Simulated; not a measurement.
# One elementary step

Start structure (Si2H6O2, singlet), relaxed at PBE0-D4/def2-TZVP:

```xyz
10
angstrom
Si -0.2939 0.2857 -0.5623
O 0.8449 1.3902 -1.0170
O -0.3260 -0.9802 -1.6073
H -0.4954 -0.7993 -2.5337
H -1.6089 0.9988 -0.5537
Si 0.2456 -0.6494 1.5122
H 0.5488 2.2892 -1.1620
H 0.2735 0.4235 2.5445
H -0.7709 -1.6586 1.9146
H 1.5821 -1.2996 1.4647
```

The step: Si₂H₆O₂ ([OH][SiH]([OH])[SiH3]) → Si₂H₄O ([O][SiH][SiH3]) + H₂O (still joined by a long Si–O bond); bonds formed: O2–H4; bonds broken: O3–H4; bonds weakened to dative contacts: Si1–O2. Program: an electronic-structure code. Basis: def2-TZVPP and def2-QZVPP. Cores are frozen in the correlated methods. Extrapolation: Hartree–Fock as exp(−7.88 √X), correlation as X^−2.97. Energies below are by CCSD(T) at an estimated basis limit (MP2 extrapolated from triple and quadruple zeta, plus CCSD(T) − MP2 in triple zeta).

Question: What are the electronic barrier and the energy of the step, from the start structure to the end structure? (To be estimated.)

Answer: Computed: Barrier 51.83 kcal/mol; step energy 49.62 kcal/mol (uphill); reverse barrier, their difference, 2.20 kcal/mol. Barrier and step energy count from the start structure, the reverse barrier from the end structure.

The saddle point: One imaginary mode of 552i cm⁻¹.
| pair | start (Å) | saddle (Å) | end (Å) |
| --- | --- | --- | --- |
| O2–H4 | 2.98 | 1.07 | 0.98 |
| Si1–O2 | 1.65 | 1.89 | 1.99 |
| O3–H4 | 0.96 | 1.57 | 2.15 |

Zero-point energy (harmonic, PBE0-D4): ZPE is 38.60 kcal/mol at the start and 37.43 kcal/mol at the saddle, so the barrier goes from 51.83 to 50.66 kcal/mol.

T1 diagnostic: at most 0.018.

Labels in which every atom is bracketed show which atoms are joined, not bond orders.

For scale, one of the runs: CCSD(T)/def2-TZVPP, 230 basis functions, launched by `dft run in.yaml --threads 4 --pin off --events-out ev --progress --plain --max-ram 9574MiB`. The run took 30 s on 4 CPU threads of an Intel Xeon Platinum 8488C (shared host), with 3.8 GiB of host memory at its peak.
